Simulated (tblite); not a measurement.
Compound: C₇H₁₂P (charge +1).
Cartesian coordinates in Å at the GFN2-xTB level; atoms count from 1:
```
atom  x, y, z in Å
C1     2.1130   -1.6288   -0.0003
C2     1.9212   -0.3446   -0.2675
P3     0.3031    0.4246   -0.1073
C4     0.4564    2.2120   -0.3084
C5    -0.5578   -0.0111    1.4465
C6    -1.8452   -0.6345    0.9737
C7    -2.0292   -0.7665   -0.3273
C8    -0.9402   -0.2845   -1.2498
H9     1.3148   -2.2734    0.3358
H10    3.0820   -2.0869   -0.1105
H11    2.7176    0.3039   -0.6076
H12   -0.5305    2.6702   -0.2361
H13    1.1008    2.6134    0.4743
H14    0.8901    2.4380   -1.2829
H15    0.0328   -0.7095    2.0456
H16   -0.7375    0.8791    2.0554
H17   -2.5616   -0.9506    1.7130
H18   -2.9109   -1.2039   -0.7646
H19   -0.5173   -1.1064   -1.8342
H20   -1.3070    0.4702   -1.9508
```

Level: GFN2-xTB in tblite, geometry and Hessian alike; calculated harmonic values, unscaled, isolated species. Against measured fundamentals such values can be off by several per cent, at times by over 20. One conformer, not necessarily the lowest.

Harmonic wavenumbers (cm⁻¹): 26.5, 45.1, 152.3, 176.6, 182.6, 210.5, 230.2, 345.1, 361.5, 427.4, 542.2, 660.2, 666.9, 689.2, 766.0, 783.2, 801.9, 821.6, 855.5, 888.0, 893.0, 903.7, 914.3, 968.9, 987.1, 996.1, 1002.0, 1043.4, 1065.1, 1111.1, 1190.6, 1202.4, 1215.7, 1269.8, 1311.5, 1369.7, 1389.7, 1392.8, 1395.8, 1399.0, 1636.9, 1703.8, 2940.3, 2941.0, 2955.5, 2958.7, 2990.9, 2995.8, 2996.8, 3046.7, 3084.9, 3116.1, 3125.0, 3129.8.

A = 2265, B = 1552, C = 1276 MHz; mass 127.068 u (most abundant isotopes); point group C1, symmetry number 1.

Question: Zero-point energy?

Answer: ½Σν̃ = 36138 cm⁻¹ = 432.31 kJ/mol.

Question: Entropy at 298.15 K, 1 bar (ideal gas, RRHO, classical rotation)?

Answer: Translation 169.28, rotation 119.92, vibration 123.62: S = 412.8 J/(mol K).

Question: And Cp and H(298.15 K) − H(0)?

Answer: Cp = 162.18 J/(mol K), of which vibrations give 128.92 (their classical limit is 54 R = 449.0); H(298.15 K) − H(0) = 28.66 kJ/mol without the zero-point energy, 18.75 from vibrations.

Question: Which modes carry the vibrational entropy at 298.15 K?

Answer: 26.5 cm⁻¹: 25.42; 45.1 cm⁻¹: 21.01; 152.3 cm⁻¹: 11.06; 176.6 cm⁻¹: 9.89; 182.6 cm⁻¹: 9.63; 210.5 cm⁻¹: 8.53 J/(mol K); the other 48 give 38.08 together.

Question: What must be added to the electronic energy to get the Gibbs energy at 298.15 K and 1 bar?

Answer: ZPE + [H(298.15 K) − H(0)] − T·S = 432.31 + 28.66 − 123.08 = 337.89 kJ/mol.

Question: Blend soft modes into free rotors: weight 1/[1 + (100 cm⁻¹/ν̃)⁴] for the oscillator and the rest for a rotor with moment μB/(μ + B), μ = h/(8π²ν), B = 10⁻⁴⁴ kg m². What vibrational entropy results?

Answer: 110.08 J/(mol K) in place of 123.62, which changes −T·S at 298.15 K by +4.04 kJ/mol.

Hindered rotation and anharmonicity are outside this model. Other conformers, if any are populated, would add a mixing term that is left out. The structure is chiral; the term R ln 2 for an equal mix with its mirror image is left out.

Time: 0.77 s wall. Hardware: an Arm Neoverse V1 with one thread, shared host with 32 logical CPUs at a one-minute load of 24. This covers the Hessian and the dipole derivatives.
